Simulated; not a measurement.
Results of a calculation; reference values are marked as such.
B4+, 1 electrons, occupied as 1s0.75 2s0.25 (fractional occupations, a model configuration). Level of theory: Dirac Kohn-Sham, AM05, spin-unpolarised, spherical densities, point nucleus (a radial shooting solver on a logarithmic mesh with Libxc functionals).

Spin-orbit splittings of the eigenvalues, e(l+1/2) - e(l-1/2), with zeta = 2 splitting/(2l+1) and mean radii in bohr:

shell,occ.,splitting (eV),zeta (eV),<r> j=l-1/2,<r> j=l+1/2
2p,0,0.02159,0.01439,1.101,1.101
3d,0,0.001787,0.0007146,2.360,2.360

Timing: the calculation behind this needed 0.04 s of wall time on one thread (processor not recorded).
